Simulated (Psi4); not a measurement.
Someone meant to run M06/def2-SVP in Psi4 on HgI2, singlet, geometry from GFN2-xTB (such geometries of metal compounds can be far from the true shape) (core potentials on Hg, I).

Input for Psi4:
```
memory 2 GB

molecule {
0 1
Hg    0.00000000    0.00000000    0.00000000
I     0.00000000    0.00000000    2.59145947
I    -0.00000000   -0.00000000   -2.59145947
}

set {
  basis def2-svp
  docc [94, 1]
}

energy('m06')
print_variables()
```

Output, abridged:

```
   => Loading Basis Set <=

    Name: DEF2-SVP
    Role: ORBITAL
    Keyword: BASIS

    !!!  WARNING: ECP capability is in beta. Please check occupations closely.  !!!

Traceback (most recent call last):
  File "psi4", line 375, in <module>
  File "<string>", line 24, in <module>
  File "site-packages/psi4/driver/driver.py", line 533, in energy
  File "site-packages/psi4/driver/procrouting/proc.py", line 2760, in run_scf
  File "site-packages/psi4/driver/procrouting/proc.py", line 1939, in scf_helper
  File "site-packages/psi4/driver/procrouting/proc.py", line 1438, in scf_wavefunction_factory

RuntimeError:
Fatal Error: Input DOCC array has the wrong dimensions
The most recent 5 function calls were:

psi::PsiException::PsiException(std::__cxx11::basic_string<char, std::char_traits<char>, std::allocator<char> >, char const*, int)

Printing out the relevant lines from the Psithon --> Python processed input file:
    I    -0.00000000   -0.00000000   -2.59145947
    """)
    core.IO.set_default_namespace("")
    core.set_global_option("BASIS", "def2-svp")
    core.set_global_option("DOCC", [94, 1])
--> energy('m06')
    print_variables()

!----------------------------------------------------------------------------------!
!                                                                                  !
! Fatal Error: Input DOCC array has the wrong dimensions                           !
! The most recent 5 function calls were:                                           !
! psi::PsiException::PsiException(std::__cxx11::basic_string<char,                 !
!     std::char_traits<char>, std::allocator<char> >, char const*, int)            !
!                                                                                  !
!----------------------------------------------------------------------------------!
```

Question: Why isn't this the intended calculation, and what should change?

Answer: docc doesn't fit the electrons and irreps. The program stops before any SCF cycle: `Fatal Error: Input DOCC array has the wrong dimensions`. Mend: drop docc.
```diff
   basis def2-svp
-  docc [94, 1]
 }
```
The mended run converges to -749.11298 Eh.
